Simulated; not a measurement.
Program: an electronic-structure code.

The input (input.yaml):

```yaml
crystal:
  periodic: [false, false, false]
  atoms:
    - { symbol: Si, position_ang: [-0.011203, -0.002894, -0.087709] }
    - { symbol: Si, position_ang: [0.08769, -0.04127, 2.216336] }
    - { symbol: H, position_ang: [-1.026781, -0.85692, 2.916587] }
    - { symbol: H, position_ang: [1.297452, -0.488802, 2.699603] }
    - { symbol: H, position_ang: [-0.092636, 1.247132, 2.753755] }
    - { symbol: F, position_ang: [1.429104, 0.23362, -0.844372] }
    - { symbol: F, position_ang: [-0.961529, 1.146394, -0.671611] }
    - { symbol: F, position_ang: [-0.605624, -1.410661, -0.802344] }
basis:
  gaussian: { orbitals: STO-3G }
hamiltonian:
  xc: b3lyp
  dispersion: d4
md:
  timestep: 0.5
  n_steps: 25
  ensemble: nvt_langevin
  temperature: 2000.0
  initial_velocities: maxwell_boltzmann
  seed: 76567
  temperature_schedule: [{ n_steps: 500, end_temperature: 100.0 }]
```

Command:

```bash
$ dft run input.yaml --threads 1 --pin off --max-ram 2048MiB --backend cpu --events-out ev --progress --plain --runs-dir out
```

Task: What does the program answer?

Result: The input was rejected before any iteration.

```
Error: invalid value for `md.temperature_schedule`: takes 500 steps (the sum of its n_steps), more than the run's md.n_steps: 25 — raise that, or shorten the schedule
```

The B3LYP-D4/STO-3G dynamics run behind this (8 atoms in its input) lasted 0.02 s of wall time on one thread of Intel Xeon Platinum 8375C (Ice Lake). The host was shared with other jobs. The program was a development build.
